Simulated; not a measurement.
Cost and result up the ladder for Ag(CO)Cl (AgCClO) (4 atoms). The state is a singlet with charge 0. Geometry: PBE-D4/def2-TZVP.

Cartesian coordinates in Å:
```
Ag -0.3368 0.1881 0.5839
C 0.6034 -0.3441 -1.0465
O 1.1514 -0.6517 -1.9969
Cl -1.4180 0.8077 2.4595
```

The program on 4 threads of Arm Neoverse V1 on a shared host. Times are rough, and most runs start from the orbitals of an earlier one. CAM-B3LYP-D4/def2-TZVP serves as the yardstick here, not as an exact answer. Differences are given only for rows in sets of like size (and for xTB, whose basis is part of the method), since another set adds its own error. Binding counts from free atoms at the same level (Ag doublet, C triplet, O triplet, Cl doublet; other spins of the atoms weren't run), without zero-point energy or a counterpoise term.

In the def2 sets Ag takes a core potential; there is no spin–orbit coupling. B3LYP takes the VWN-RPA correlation. Correlated methods freeze 7 core orbitals; core or outer-core shells of Ag are correlated, in sets that lack core-valence functions.

Correlated methods converge slowly with the basis.

| level | functions | wall time |
| --- | --- | --- |
| PBE-D4/def2-SVP | 77 | 0.6 s |
| HF/def2-TZVP | 139 | 0.65 s |
| PBE-D4/def2-TZVP | 139 | 0.85 s |
| MP2/def2-TZVP | 139 | 0.95 s |
| revPBE-D4/def2-TZVP | 139 | 1 s |
| PBE0-D4/def2-TZVP | 139 | 1.1 s |
| B3LYP-D4/def2-TZVP | 139 | 1.1 s |
| PBE-D4/def2-TZVPD | 163 | 1.4 s |
| CAM-B3LYP-D4/def2-TZVP | 139 | 1.4 s |
| PBE0-D4/def2-TZVPD | 163 | 1.8 s |
| PBE-QIDH/def2-TZVP | 139 | 2.2 s |
| r2SCAN-D4/def2-TZVPD | 163 | 2.8 s |
| B2PLYP/def2-TZVP (with forces) | 139 | 4.9 s |
| CCSD(T)/def2-TZVPP | 160 | 45 s |

Task: Estimate what each level gives for the binding energy per atom (eV).

Result: 
| level | binding energy per atom (eV) | difference from CAM-B3LYP-D4/def2-TZVP (eV) | remarks |
| --- | --- | --- | --- |
| PBE-D4/def2-SVP | 4.14 | – | – |
| HF/def2-TZVP | 2.42 | -1.42 | – |
| PBE-D4/def2-TZVP | 4.10 | 0.26 | – |
| MP2/def2-TZVP | 4.05 | 0.21 | test for broken spin undecided |
| revPBE-D4/def2-TZVP | 3.93 | 0.09 | – |
| PBE0-D4/def2-TZVP | 3.86 | 0.02 | – |
| B3LYP-D4/def2-TZVP | 3.80 | -0.03 | – |
| PBE-D4/def2-TZVPD | 4.10 | 0.26 | – |
| CAM-B3LYP-D4/def2-TZVP | 3.84 | 0.00 | – |
| PBE0-D4/def2-TZVPD | 3.86 | 0.02 | – |
| PBE-QIDH/def2-TZVP | 3.84 | 0.01 | test for broken spin undecided |
| r2SCAN-D4/def2-TZVPD | 3.95 | 0.12 | – |
| B2PLYP/def2-TZVP (with forces) | 3.84 | 0.00 | test for broken spin undecided |
| CCSD(T)/def2-TZVPP | 3.76 | -0.08 | test for broken spin undecided |
